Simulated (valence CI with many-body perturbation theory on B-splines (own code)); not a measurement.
## Basis-set convergence for Th⁷⁵⁺

Calculated by configuration interaction combined with many-body perturbation theory (CI+MBPT): five valence electrons over a frozen Dirac-Fock core [Ne], a basis of 9 s, 9 p, 8 d, 6 f, 3 g, 1 h functions for each j, with the one-electron correlation potential Σ1, the two-electron term Σ2, the three-electron term Σ3, Breit, model QED; selected CI, second order for the rest, scaled by the run's own slope (own B-spline code, finite nucleus).

The last digits are not significant, and no measured levels were compared; by estimate large intervals hold to a few tenths of a per cent, small ones and those within an open d or f shell to about a per cent. Among the levels kept, up to 1200 cm⁻¹ of a level comes from second order outside the variational space, and about a tenth of that is noise between levels of different J, which matters for small intervals.

The reference run has the lowest level (3s^2 3p1/2^2 3p3/2) J=3/2 and an ionisation energy of 9695.51 eV. Its largest variational space holds 19999 state functions.

Levels are named by their leading jj configuration (3d3/2^4 stands for four electrons in 3d with j = 3/2), which in mixed levels can hold well under half, so a name can repeat and another be missing. Letters in brackets count levels of one name in rising energy.

Changed runs:
A. basis 6 s, 6 p, 5 d, 3 f, 1 g
B. basis 5 s, 5 p, 4 d, 2 f

Excitation energies of the reference run in cm⁻¹, and shifts in cm⁻¹:

| Level | Reference | A | B |
| --- | --- | --- | --- |
| (3s^2 3p1/2^2 3d3/2) J=3/2 | 2387720 | +260 | +696 |
| (3s^2 3p1/2^2 3d5/2) J=5/2 | 4153950 | +391 | +1046 |
| (3s^2 3p1/2 3p3/2^2) J=3/2 | 7333590 | -137 | -485 |
| (3s^2 3p1/2 3p3/2^2) J=5/2 | 7448220 | +39 | +77 |
| (3s^2 3p1/2 3p3/2^2) J=1/2 | 7610540 | +26 | +186 |
| (3s 3p1/2^2 3p3/2^2) J=5/2 | 9286100 | -194 | -565 |
| (3s 3p1/2^2 3p3/2^2) J=3/2 | 9547890 | -76 | -315 |
| (3s 3p1/2^2 3p3/2^2) J=1/2 | 9603670 | -100 | -166 |
| (3s^2 3p1/2 3p3/2 3d3/2) J=5/2 [a] | 9684140 | +131 | +155 |
| (3s^2 3p1/2 3p3/2 3d3/2) J=1/2 [a] | 9725830 | +25 | -76 |
| (3s^2 3p1/2 3p3/2 3d3/2) J=3/2 [a] | 9739200 | +87 | +129 |
| (3s^2 3p1/2 3p3/2 3d3/2) J=7/2 | 9806450 | +367 | +1008 |
| Ionisation energy (eV) | 9695.51 | -0.039 | -0.16 |

Cost: 3 timed runs behind this took 18 to 38 s of wall time each, on one thread of Arm Neoverse V1. The hosts were shared with other jobs, which can slow a run.
